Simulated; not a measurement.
`COC#C[SiH3]` + `C=C[SiH2]N` → `C=C[SiH2]N[SiH3]` + `C#COC`  (ligand exchange at the Si–C bond)

Program: an electronic-structure code. Geometries: PBE0-D4/def2-TZVP. ΔE: electronic, gas phase. CCSD(T)/CBS adds triple-zeta CCSD(T) − MP2 to the extrapolated MP2 energy (def2 sets, frozen cores). This one scheme is used for every species. Functionals use def2-TZVPP. B3LYP here is the variant with VWN-RPA as its local correlation; programs differ in this. Each species was taken in one conformer, which may not be the lowest.

`COC#C[SiH3]`:

```xyz
11

C    -2.121    1.111   -0.773
O    -1.477    1.005    0.506
C    -0.377    0.340    0.509
C     0.661   -0.281    0.542
Si    2.212   -1.204    0.603
H    -1.461    1.617   -1.480
H    -3.021    1.697   -0.607
H    -2.376    0.116   -1.143
H     2.550   -1.696   -0.758
H     3.317   -0.336    1.085
H     2.091   -2.370    1.516
```

`C=C[SiH2]N`:

```xyz
11

C    -0.588   -1.677   -0.067
C    -0.511   -0.647   -0.905
Si    0.202    1.007   -0.421
N     0.763    1.105    1.197
H    -1.006   -2.637   -0.358
H    -0.230   -1.599    0.956
H    -0.885   -0.781   -1.920
H    -0.849    2.045   -0.606
H     1.348    1.306   -1.323
H     1.631    0.683    1.478
H     0.125    1.196    1.969
```

`C=C[SiH2]N[SiH3]`:

Cartesian coordinates in Å:
```
C -0.344 -0.389 2.894
C -0.425 -0.770 1.622
Si 0.713 -0.105 0.313
N -0.155 0.694 -0.948
Si -0.103 0.431 -2.652
H 0.400 0.333 3.223
H -1.007 -0.776 3.663
H -1.192 -1.494 1.347
H 1.476 -1.195 -0.350
H 1.659 0.808 1.016
H -0.770 1.436 -0.640
H 0.788 -0.729 -2.899
H -1.458 0.141 -3.198
H 0.420 1.615 -3.390
```

`C#COC`:

Cartesian coordinates in Å:
```
C 1.096 -1.017 1.454
C 0.150 -0.653 0.812
O -0.886 -0.280 0.137
C -0.611 0.653 -0.914
H 1.923 -1.347 2.032
H -0.177 1.566 -0.500
H -1.569 0.869 -1.382
H 0.074 0.209 -1.639
```

**Question.** Is it downhill or uphill in electronic energy at CCSD(T)/CBS, and by how much? (Best estimate.)

**Answer.** The calculation gave: Downhill: ΔE = -2.7 kcal/mol.

**Question.** What do these levels give: PBE-D4, PBE0-D4, B3LYP-D4, ωB97X-V, ωB97M-V, PBE, revPBE, PBE0, B3LYP, CCSD(T)/def2-SVP, SCS-MP2/def2-QZVPP, CCSD/CBS(def2)? (An estimate is asked.)

**Answer.** The calculation gave: PBE-D4 -0.4, PBE0-D4 -1.3, B3LYP-D4 -2.2, ωB97X-V -2.4, ωB97M-V -2.7, PBE 0.2, revPBE 0.7, PBE0 -0.7, B3LYP -1.2, CCSD(T)/def2-SVP -2.4, SCS-MP2/def2-QZVPP -2.8, CCSD/CBS(def2) -3.1 kcal/mol.

Largest T1 diagnostic among the species: 0.013.

From PBE to PBE0 (25 % exact exchange), in def2-TZVPP and without D4, ΔE moves by −0.9 kcal/mol. Leaving LDA and LC-ωPBE aside and taking each functional with its dispersion term where it has one, the values, not all of them listed here, spread over 2.8 kcal/mol, from BHLYP-D4 to PBE-D4. LDA lies −1.1 kcal/mol from PBE without D4. The D4 term adds −1.0 kcal/mol with B3LYP and −0.5 kcal/mol with PBE0; it sums over pairs of atoms, weighted by their polarisabilities, and B3LYP, whose exchange is more repulsive, gets the larger term.

Wall-clock times of runs on species here (8 to 14 atoms): LC-wPBE/def2-TZVPP single point (3 runs), 2.6 to 5.5 s each; BHLYP-D4/def2-TZVPP single point (4 runs), 3 to 7 s each; CCSD(T)/def2-SVP single point (4 runs), 4.8 to 8 s each; wB97M-V/def2-TZVPP single point (4 runs), 9.5 to 27 s each; PBE0-D4/def2-TZVP relaxation (4 runs), 19 to 64 s each; PBE0-D4/def2-TZVP vibrational analysis (3 runs), 2.4 to 5.3 min each. They ran on 2 to 4 threads of Arm Neoverse V2 (where recorded). Some hosts were shared with other jobs. The program was a development build.
